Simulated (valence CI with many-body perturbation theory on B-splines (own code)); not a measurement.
# Level structure of Ac84+

Level of theory: valence CI with perturbative core correlation (CI+MBPT): three valence electrons over a frozen Dirac-Fock core [He], radial functions for each j: 11 s, 11 p, 9 d, 7 f, 5 g, 2 h, 1 i, with the one-electron correlation potential Σ1, the two-electron term Σ2, the three-electron term Σ3, Breit, model QED; selected CI, second order for the rest (own B-spline code, finite nucleus).

No measured spectrum was set against this ion. As an estimate, large intervals hold to a few tenths of a per cent, small ones and those within an open d or f shell to about a per cent.

Levels 1 to 45 of 105, with energies above the lowest level, (2s^2 2p1/2) J=1/2. "Leading %" is the weight of the configuration and term that name the level; weights of strongly mixed levels are sums over their largest components and can fall short. In the jj column 3d3/2^4 stands for four electrons in 3d with j = 3/2. Lifetimes count E1, E2, E3, M1 and M2 decay at the calculated energies, and are blank where another channel may lead or the interval is too uncertain; long ones can be off by a factor of two.

```
No.  Configuration  Term    J  E (eV)  Leading %  Lifetime              Leading jj   Second component
  1         2s2.2p   2P°  1/2       0        100                2s^2 2p1/2 (100 %)                   
  2         2s.2p2    4P  1/2     381         47   23.0 ps      2s 2p1/2^2 (100 %)     32 % 2s.2p2 2S
  3         2s2.2p   2P°  3/2    3477         99   1.90 ps       2s^2 2p3/2 (99 %)                   
  4         2s.2p2    4P  3/2    3748         89    997 fs  2s 2p1/2 2p3/2 (100 %)      8 % 2s.2p2 2D
  5         2s.2p2    2D  5/2    3791         65   60.2 ps  2s 2p1/2 2p3/2 (100 %)     35 % 2s.2p2 4P
  6         2s.2p2    2P  1/2    3890         68   11.7 fs  2s 2p1/2 2p3/2 (100 %)     32 % 2s.2p2 4P
  7         2s.2p2    2D  3/2    3890         60   12.4 fs  2s 2p1/2 2p3/2 (100 %)     39 % 2s.2p2 2P
  8            2p3   2P°  3/2    4280         49   16.5 fs    2p1/2^2 2p3/2 (99 %)       27 % 2p3 2D°
  9         2s.2p2    4P  5/2    7243         65   51.6 fs      2s 2p3/2^2 (100 %)     35 % 2s.2p2 2D
 10         2s.2p2    2S  1/2    7385         68   15.1 fs      2s 2p3/2^2 (100 %)     21 % 2s.2p2 4P
 11         2s.2p2    2P  3/2    7385         57   7.92 fs      2s 2p3/2^2 (100 %)     32 % 2s.2p2 2D
 12            2p3   4S°  3/2    7690         56   8.10 fs   2p1/2 2p3/2^2 (100 %)       44 % 2p3 2D°
 13            2p3   2D°  5/2    7711        100   8.37 fs   2p1/2 2p3/2^2 (100 %)                   
 14            2p3   2P°  1/2    7789        100   7.75 fs   2p1/2 2p3/2^2 (100 %)                   
 15            2p3   2P°  3/2   11224         51   5.41 fs         2p3/2^3 (100 %)       28 % 2p3 2D°
 16         2s2.3s    2S  1/2   16597         98   1.30 fs          2s^2 3s (98 %)                   
 17         2s2.3p   2P°  1/2   16718         97   34.6 fs       2s^2 3p1/2 (97 %)                   
 18       2s.2p.3s   4P°  1/2   16852         86   1.45 fs      2s 2p1/2 3s (99 %)  13 % 2s.2p.3s 2P°
 19       2s.2p.3s   4P°  3/2   16885         57   1.32 fs     2s 2p1/2 3s (100 %)  43 % 2s.2p.3s 2P°
 20       2s.2p.3s   2P°  1/2   16929         96   1.59 fs      2s 2p1/2 3s (99 %)                   
 21       2s.2p.3p    4D  1/2   16955         72   2.07 fs  2s 2p1/2 3p1/2 (100 %)   22 % 2s.2p.3p 2P
 22       2s.2p.3p    4D  3/2   16987         38    840 as  2s 2p1/2 3p1/2 (100 %)   35 % 2s.2p.3p 2D
 23       2s.2p.3p    4P  1/2   17053         44   1.48 fs   2s 2p1/2 3p1/2 (99 %)   32 % 2s.2p.3p 2S
 24         2p2.3s    4P  1/2   17300         44   1.63 fs       2p1/2^2 3s (98 %)     32 % 2p2.3s 2S
 25         2p2.3p   2P°  1/2   17393         47    532 as    2p1/2^2 3p1/2 (98 %)    37 % 2p2.3p 4D°
 26         2s2.3p   2P°  3/2   17745         98   27.4 fs       2s^2 3p3/2 (98 %)                   
 27         2s2.3d    2D  3/2   17816         98    244 as       2s^2 3d3/2 (98 %)                   
 28       2s.2p.3p    4P  3/2   17999         31   2.95 fs  2s 2p1/2 3p3/2 (100 %)   26 % 2s.2p.3p 4D
 29       2s.2p.3p    2D  5/2   18032         43   3.73 fs   2s 2p1/2 3p3/2 (93 %)   38 % 2s.2p.3p 4D
 30       2s.2p.3p    2D  3/2   18042         42   1.34 fs  2s 2p1/2 3p3/2 (100 %)   26 % 2s.2p.3p 2P
 31       2s.2p.3p    2P  1/2   18046         45    826 as  2s 2p1/2 3p3/2 (100 %)   21 % 2s.2p.3p 2S
 32       2s.2p.3d   4F°  3/2   18057         68    929 as  2s 2p1/2 3d3/2 (100 %)  14 % 2s.2p.3d 2D°
 33         2s2.3d    2D  5/2   18077         91    311 as       2s^2 3d5/2 (91 %)                   
 34       2s.2p.3d   4F°  5/2   18093         37   1.58 fs  2s 2p1/2 3d3/2 (100 %)  37 % 2s.2p.3d 2F°
 35       2s.2p.3d   2P°  3/2   18113         30    211 as  2s 2p1/2 3d3/2 (100 %)  25 % 2s.2p.3d 2D°
 36       2s.2p.3d   4D°  1/2   18118         52    201 as  2s 2p1/2 3d3/2 (100 %)  42 % 2s.2p.3d 2P°
 37       2s.2p.3d   4P°  5/2   18323         32    290 as  2s 2p1/2 3d5/2 (100 %)  30 % 2s.2p.3d 4D°
 38       2s.2p.3d   2F°  7/2   18358         42    294 as  2s 2p1/2 3d5/2 (100 %)  35 % 2s.2p.3d 4F°
 39       2s.2p.3d   2P°  3/2   18371         37    310 as   2s 2p1/2 3d5/2 (92 %)  28 % 2s.2p.3d 2D°
 40       2s.2p.3d   2F°  5/2   18371         44    293 as  2s 2p1/2 3d5/2 (100 %)  27 % 2s.2p.3d 2D°
 41         2p2.3p   2P°  3/2   18442         34   1.01 fs    2p1/2^2 3p3/2 (91 %)    18 % 2p2.3p 4D°
 42         2p2.3d    2D  3/2   18492         44   1.53 fs    2p1/2^2 3d3/2 (98 %)     31 % 2p2.3d 4F
 43         2p2.3d    2D  5/2   18760         37    296 as    2p1/2^2 3d5/2 (98 %)     18 % 2p2.3d 4D
 44       2s.2p.3s   4P°  5/2   20342        100   1.97 fs     2s 2p3/2 3s (100 %)                   
 45       2s.2p.3s   2P°  3/2   20379         75   1.13 fs     2s 2p3/2 3s (100 %)  25 % 2s.2p.3s 4P°
```

The ionisation energy to 2s2 1S_0 of the next ion comes out as 29152 eV (NIST: 29160 ± 200 eV (theoretical)). All 105 levels together are meant to be complete up to 22348 eV.

The run behind this took 1.9 min of wall time on one thread of Intel Xeon Platinum 8581C (Emerald Rapids). The host was shared, so the time is rough.
